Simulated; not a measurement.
Reactions of `N=C(F)BS`.

Isolated molecules relaxed with PBE0-D4/def2-TZVP; ΔE leaves out vibrations. CCSD(T)/CBS is the MP2 limit (def2-TZVPP, def2-QZVPP) plus CCSD(T) − MP2 in def2-TZVPP, frozen cores. This one scheme is used for every species. For Br, Ge outer-core shells are correlated without core-valence functions, which leaves a few kJ/mol of doubt a bond. Scalar relativity is left out up to krypton. One conformer a species, not always the lowest.

Problem. Order these by ΔE at CCSD(T)/CBS, lowest first. (An estimate is asked.)
A. `N=C(F)BS` + H₂ → `BS` + `N=CF`
B. `N=C(F)BS` + `[CH3][GeH]([NH2])[F]` → `BC(=N)F` + `[CH3][Ge]([NH2])([F])[SH]`
C. `N=C(F)BS` + H–F → `N=C(F)F` + `BS`
D. `N=C(F)BS` + `C[SiH](O)F` → `C[SiH](F)BS` + `N=C(O)F`
E. `N=C(F)BS` + `BS` → `BSBS` + `N=CF`
F. `N=C(F)BS` + `C[O][AlH][Cl]` → `SB[O][AlH][Cl]` + `CC(=N)F`
G. `N=C(F)BS` + H₂O → `OBS` + `N=CF`
H. `N=C(F)BS` + `CC(F)Br` → `CC(Br)BS` + `N=C(F)F`

Solution. F (-1.97 eV), G (-1.00 eV), E (-0.37 eV), H (-0.11 eV), A (-0.01 eV), B (+0.67 eV), C (+0.77 eV), D (+1.74 eV).

Largest T1 diagnostic: 0.016, for `N=C(F)BS`.

Wall times of runs on species here: PBE0-D4/def2-TZVP vibrational analysis (18 runs), 0.15 s to 3.2 min each. They ran on 2 to 4 threads of various AMD EPYC, Arm Neoverse and Intel Xeon processors (where recorded). Some shared hosts; development build.
